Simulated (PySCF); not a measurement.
Compound: C6H6F5 (charge +1).
Geometry (PBE0-D3(BJ)/def2-SVP, Å), atoms numbered from 1 in this order:
```xyz
17
C6H6F5 angstrom
C      2.7046    0.5480   -0.1756
C      1.3248    0.1365   -0.1014
C      0.8048   -0.7238    0.8851
C     -0.5163   -1.0702    0.9582
C     -1.6310   -0.6469    0.0309
F     -2.5863   -1.5695    0.0606
F     -1.2014   -0.4991   -1.2329
C     -2.2301    0.7158    0.4986
F     -2.4997    0.6427    1.7921
F     -3.3107    0.9864   -0.1806
F     -1.3165    1.6648    0.3002
H      3.3621    0.1369    0.5987
H      3.0822    0.3081   -1.1935
H      2.7386    1.6589   -0.1857
H      0.6400    0.5335   -0.8597
H      1.4833   -1.1139    1.6501
H     -0.8572   -1.6935    1.7941
```

Computed with PBE0-D3(BJ)/def2-SVP geometry optimisation, gas phase in PySCF.

Masses are those of the commonest isotopes; rigid-rotor values at the optimised geometry. The values belong to one conformer with, in the numbering `[CH3:1][CH+:2]/[CH:3]=[CH:4]\[C:5]([F:6])([F:7])[C:8]([F:9])([F:10])[F:11]`, C1–C2–C3–C4 178°, C3–C4–C5–F6 154°.

**Question.** Give the principal moments of inertia and the rotational constants in MHz.

**Answer.** Ia = 284.37, Ib = 659.79, Ic = 722.55 u·Å²; 505379 MHz·u·Å²/I gives A = 1777, B = 766.0, C = 699.4 MHz.

**Question.** Classify the top.

**Answer.** An asymmetric top; Ray's κ = -0.877.

**Question.** Is it planar, by Δ = Ic − Ia − Ib?

**Answer.** Not planar: Δ = Ic − Ia − Ib = -221.60 u·Å². For a rigid frame Δ = −2 Σ m c², so Σ m c² = 110.80 u·Å² lies off the ab plane: 9.73 from hydrogen and 101.07 from heavier atoms. The atom farthest from that plane is 1.86 Å away.

**Question.** Give the other two planar moments, Paa and Pbb, and the rms extents of the mass along the axes.

**Answer.** Paa = Σ m a² = (Ib + Ic − Ia)/2 = 548.99 and Pbb = Σ m b² = (Ia + Ic − Ib)/2 = 173.57 u·Å². With the mass M = 173.04 u, the rms extents √(P/M) along a, b and c are 1.78, 1.00, 0.80 Å.

**Question.** Where do the levels up to J = 4 lie, in MHz?

**Answer.** Above 0(0,0):
J = 1: 1(0,1) 1465, 1(1,1) 2477, 1(1,0) 2543
J = 2: 2(0,2) 4393, 2(1,2) 5341, 2(1,1) 5541, 2(2,1) 8574, 2(2,0) 8577
J = 3: 3(0,3) 8777, 3(1,3) 9635, 3(1,2) 10035, 3(2,2) 12970, 3(2,1) 12986, 3(3,1) 18195, 3(3,0) 18195
J = 4: 4(0,4) 14607, 4(1,4) 15358, 4(1,3) 16023, 4(2,3) 18830, 4(2,2) 18877, 4(3,2) 24063, 4(3,1) 24063, 4(4,1) 31369, 4(4,0) 31369
Those of J = 1 are B + C, A + C and A + B.

**Question.** Predict some low-J microwave lines.

**Answer.** The dipole components (about the centre of mass, as the species is charged) are |μa| = 10.04 D, |μb| = 0.47 D, |μc| = 1.63 D. Intensities carry the squares of the components, which stand as 1.00 : 0.00 : 0.03 (a : b : c). Some lines, for components of 0.1 D or more:

| type | branch | J(Ka,Kc) | MHz | lower level (cm⁻¹) |
| --- | --- | --- | --- | --- |
| b | R | 4(2,2) ← 3(3,1) | 682 | 0.607 |
| c | Q | 4(1,4) ← 4(0,4) | 751 | 0.487 |
| a | R | 1(0,1) ← 0(0,0) | 1465 | 0.000 |
| b | R | 5(2,3) ← 4(3,2) | 2196 | 0.803 |
| b | R | 1(1,1) ← 0(0,0) | 2477 | 0.000 |
| c | Q | 5(2,4) ← 5(1,4) | 2649 | 0.784 |
| c | Q | 4(2,3) ← 4(1,3) | 2807 | 0.534 |
| a | R | 2(1,2) ← 1(1,1) | 2864 | 0.083 |
| a | R | 3(0,3) ← 2(0,2) | 4384 | 0.147 |
| b | Q | 4(3,1) ← 4(2,2) | 5187 | 0.630 |
| a | R | 4(1,4) ← 3(1,3) | 5722 | 0.321 |
| a | R | 4(2,3) ← 3(2,2) | 5859 | 0.433 |
| c | R | 2(2,1) ← 1(1,1) | 6098 | 0.083 |
| c | R | 4(1,3) ← 3(0,3) | 7246 | 0.293 |
| b | R | 4(2,3) ← 3(1,2) | 8795 | 0.335 |
| c | R | 4(2,3) ← 3(1,3) | 9194 | 0.321 |
| c | R | 4(3,2) ← 3(2,2) | 11092 | 0.433 |
| c | R | 5(4,2) ← 4(3,2) | 14640 | 0.803 |
| b | R | 5(5,1) ← 4(4,0) | 16728 | 1.046 |

**Question.** Estimate the classical rotational partition function at 200 K, 298.15 K and 500 K.

**Answer.** Point group C1, symmetry number σ = 1; q = (√π/σ)·√((kT/h)³/(ABC)), k/h = 20836.6 MHz/K: 489000 at 200 K, 889000 at 298.15 K, 1930000 at 500 K.

Not checked by PBE0-D3(BJ)/def2-SVP frequencies. No vibrational averaging or centrifugal distortion is included, and the geometry carries the error of its method. A rigid rotor knows nothing of internal rotation, which can split or shift real lines.

The run took about 9 min of CPU time (one thread, shared machine). These figures are those of the optimisation.
